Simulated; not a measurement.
The fermium ion Fm13+, configuration [Hg] 5f5 6p2. Calculated with a radial shooting solver on a logarithmic mesh with Libxc functionals: scalar-relativistic Kohn-Sham, PW91, spin-polarised, spherical densities, point nucleus; open shells are filled with parallel spins first (spin-orbit coupling, left out, can overturn this in heavy ions).

Normalised radial functions P(r) = r R(r), r in bohr:

| r | 6s down | 6p up |
|---|---|---|
| 0.0008839 | 0.1001 | 0.0035 |
| 0.001179 | 0.1171 | 0.0054 |
| 0.00156 | 0.1344 | 0.0084 |
| 0.002081 | 0.1519 | 0.0131 |
| 0.002753 | 0.1665 | 0.0201 |
| 0.003672 | 0.1756 | 0.0311 |
| 0.004858 | 0.1740 | 0.0467 |
| 0.006479 | 0.1553 | 0.0700 |
| 0.008642 | 0.1125 | 0.1020 |
| 0.01143 | 0.0427 | 0.1417 |
| 0.01525 | -0.0559 | 0.1879 |
| 0.02018 | -0.1622 | 0.2275 |
| 0.02691 | -0.2450 | 0.2414 |
| 0.03561 | -0.2455 | 0.1990 |
| 0.0475 | -0.1156 | 0.0718 |
| 0.06284 | 0.1206 | -0.1211 |
| 0.08382 | 0.3357 | -0.2994 |
| 0.1118 | 0.2955 | -0.2948 |
| 0.1479 | -0.0677 | -0.0220 |
| 0.1973 | -0.4611 | 0.3597 |
| 0.261 | -0.3521 | 0.4191 |
| 0.3482 | 0.3010 | -0.0530 |
| 0.4606 | 0.7063 | -0.5930 |
| 0.6144 | 0.1909 | -0.4851 |
| 0.8129 | -0.7744 | 0.3198 |
| 1.084 | -1.1901 | 1.0397 |
| 1.446 | -0.7985 | 0.9816 |
| 1.913 | -0.2835 | 0.4679 |
| 2.552 | -0.0443 | 0.1059 |
| 3.377 | -0.0028 | 0.0101 |

6s down: eigenvalue -266.69 eV, 5 radial nodes at r = 0.0131, 0.0550, 0.142, 0.309, 0.650 bohr, <r> = 1.10 bohr, 90 % of the charge inside 1.53 bohr. 6p up: eigenvalue -222.53 eV, 4 radial nodes at r = 0.0531, 0.150, 0.340, 0.737 bohr, <r> = 1.26 bohr, 90 % of the charge inside 1.75 bohr.

The run behind this needed 0.52 s of wall time on one thread (processor not recorded).
